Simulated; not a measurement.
```yaml
crystal:
  periodic: [false, false, false]
  atoms:
    - {symbol: C, position_ang: [1.758694, -0.987964, 0.928344]}
    - {symbol: C, position_ang: [0.797469, -0.448370, 0.420446]}
    - {symbol: Hf, position_ang: [-0.922529, 0.518139, -0.487082]}
    - {symbol: F, position_ang: [-2.101723, -0.809404, -1.147128]}
    - {symbol: F, position_ang: [-0.333266, 1.621162, -1.909974]}
    - {symbol: F, position_ang: [-1.802780, 1.568999, 0.820333]}
    - {symbol: H, position_ang: [2.604135, -1.462582, 1.375072]}
basis:
  gaussian: {orbitals: def2-SVPD, fitting: {mean_field: cc-pVTZ-jkfit}}
hamiltonian: {xc: {name: r2SCAN50}, dispersion: d4}
output: {forces: true}
```

```sh
$ dft run in.yaml --threads 4 --pin off --events-out ev --progress --plain --max-ram 10444MiB
```

**Question.** How does the program answer? (An estimate is asked.)

**Answer.** The program gave: The input was rejected before any iteration.
```
Functional definition: r2SCAN50
Error: <dir> the basis set cc-pVTZ-JKFIT has no functions for Hf
```
